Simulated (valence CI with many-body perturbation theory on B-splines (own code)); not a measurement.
## Energy levels of Fm LXXXVIII

Computed by configuration interaction combined with many-body perturbation theory (CI+MBPT): three valence electrons over a frozen Dirac-Fock core [Ne], a basis of 11 s, 11 p, 10 d, 8 f, 5 g, 2 h functions for each j, with the one-electron correlation potential Σ1, the two-electron term Σ2, the three-electron term Σ3, Breit, model QED; selected CI, second order for the rest, scaled by the run's own slope (own B-spline code, finite nucleus).

No measured spectrum was set against this ion. As an estimate, large intervals hold to a few tenths of a per cent, small ones and those within an open d or f shell to about a per cent.

Levels 46 to 90 of 155, with energies above the lowest level, (3s^2 3p1/2) J=1/2. "Leading %" is the weight of the configuration and term that name the level; weights of strongly mixed levels are sums over their largest components and can fall short. In the jj column 3d3/2^4 stands for four electrons in 3d with j = 3/2. Lifetimes count E1, E2, E3, M1 and M2 decay at the calculated energies, and are blank where another channel may lead or the interval is too uncertain; long ones can be off by a factor of two.

```tsv
No.	Configuration	Term	J	E (× 10³ cm⁻¹)	Leading %	g	Leading jj	Lifetime
46	3s 3p 3d	2F°	7/2	33769	70	1.181	3s 3p3/2 3d5/2 (100 %)	20.7 fs
47	3s 3d2	4F	5/2	33776	25	1.054	3s 3d3/2^2 (60 %)	9.82 fs
48	3s 3p 3d	2P°	1/2	33850	82	0.745	3s 3p3/2 3d5/2 (98 %)	314 fs
49	3s 3d2	4P	1/2	33985	38	2.007	3s 3d3/2^2 (73 %)	10.1 fs
50	3s 3p 3d	2P°	3/2	33991	72	1.285	3s 3p3/2 3d5/2 (100 %)	20.0 fs
51	3s 3p 3d	2D°	5/2	34011	61	1.108	3s 3p3/2 3d5/2 (98 %)	20.9 fs
52	3p 3d2	4G°	5/2	35402	50	0.734	3p1/2 3d3/2^2 (100 %)	110 fs
53	3p2 3d	4D	7/2	35666	48	1.281	3p1/2 3p3/2 3d5/2 (94 %)	35.9 fs
54	3p2 3d	2G	9/2	35715	54	1.153	3p1/2 3p3/2 3d5/2 (82 %)	91.1 fs
55	3p2 3d	2P	3/2	35797	50	1.303	3p1/2 3p3/2 3d5/2 (91 %)	43.6 fs
56	3p2 3d	2D	5/2	35822	38	1.107	3p1/2 3p3/2 3d5/2 (81 %)	66.9 fs
57	3s 3d2	4F	7/2	35909	35	1.158	3p1/2 3p3/2 3d5/2 (52 %)	63.5 fs
58	3p 3d2	2P°	1/2	35947	50	0.626	3p1/2 3d3/2^2 (100 %)	32.8 fs
59	3p 3d2	2D°	3/2	35959	43	0.786	3p1/2 3d3/2^2 (100 %)	16.8 fs
60	3p2 3d	4P	5/2	35992	43	1.259	3p1/2 3p3/2 3d5/2 (90 %)	32.6 fs
61	3p2 3d	2P	1/2	36088	37	1.239	3p1/2 3p3/2 3d5/2 (72 %)	125 fs
62	3s 3d2	4F	5/2	36101	56	1.115	3s 3d3/2 3d5/2 (96 %)	28.5 fs
63	3p2 3d	2D	3/2	36157	44	0.988	3p1/2 3p3/2 3d5/2 (82 %)	34.9 fs
64	3s 3d2	4P	3/2	36184	77	1.468	3s 3d3/2 3d5/2 (98 %)	32.7 fs
65	3s 3d2	4F	7/2	36186	42	1.095	3s 3d3/2 3d5/2 (64 %)	25.1 fs
66	3s 3d2	2G	9/2	36343	60	1.148	3s 3d3/2 3d5/2 (82 %)	18.6 fs
67	3s 3d2	2G	7/2	36424	56	0.989	3s 3d3/2 3d5/2 (80 %)	19.9 fs
68	3s 3d2	2F	5/2	36430	40	1.127	3s 3d3/2 3d5/2 (75 %)	16.4 fs
69	3s 3d2	2P	3/2	36524	35	1.081	3s 3d3/2 3d5/2 (74 %)	16.3 fs
70	3s 3d2	2P	1/2	36626	47	1.250	3s 3d3/2 3d5/2 (71 %)	15.2 fs
71	3p 3d2	4G°	7/2	38173	53	0.992	3p1/2 3d3/2 3d5/2 (100 %)	663 fs
72	3p 3d2	2D°	5/2	38209	24	1.039	3p1/2 3d3/2 3d5/2 (100 %)	352 fs
73	3p 3d2	4D°	3/2	38288	41	1.130	3p1/2 3d3/2 3d5/2 (100 %)	487 fs
74	3p 3d2	4P°	1/2	38331	50	1.759	3p1/2 3d3/2 3d5/2 (100 %)	600 fs
75	3p 3d2	2H°	9/2	38340	56	0.987	3p1/2 3d3/2 3d5/2 (100 %)	756 fs
76	3p 3d2	2D°	5/2	38659	28	1.122	3p1/2 3d3/2 3d5/2 (100 %)	25.6 fs
77	3s 3d2	4F	9/2	38699	75	1.251	3s 3d5/2^2 (99 %)	329 fs
78	3p 3d2	2F°	7/2	38721	50	1.080	3p1/2 3d3/2 3d5/2 (100 %)	26.9 fs
79	3p 3d2	2P°	3/2	38792	34	1.317	3p1/2 3d3/2 3d5/2 (100 %)	24.1 fs
80	3s 3d2	2D	5/2	38887	50	1.321	3s 3d5/2^2 (99 %)	287 fs
81	3s 3d2	2F	7/2	38984	63	1.084	3s 3d5/2^2 (98 %)	250 fs
82	3s 3d2	2P	3/2	39052	44	1.051	3s 3d5/2^2 (98 %)	228 fs
83	3s 3d2	2S	1/2	39269	63	1.905	3s 3d5/2^2 (99 %)	230 fs
84	3p 3d2	4D°	7/2	41065	41	1.227	3p1/2 3d5/2^2 (100 %)	362 fs
85	3p 3d2	2G°	9/2	41135	37	1.109	3p1/2 3d5/2^2 (100 %)	426 fs
86	3p 3d2	2P°	3/2	41208	30	1.295	3p1/2 3d5/2^2 (100 %)	329 fs
87	3p 3d2	2F°	5/2	41248	39	1.070	3p1/2 3d5/2^2 (100 %)	358 fs
88	3p 3d2	2P°	1/2	41547	70	0.627	3p1/2 3d5/2^2 (100 %)	284 fs
89	3p3	2P°	3/2	44065	50	1.300	3p3/2^3 (100 %)	8.84 fs
90	3p2 3d	2D	3/2	46358	31	1.151	3p3/2^2 3d3/2 (100 %)	9.57 fs
```

Cost: a run of the calculation behind this took 68 s (wall time) on one thread of Arm Neoverse V1. The host was shared with other jobs.
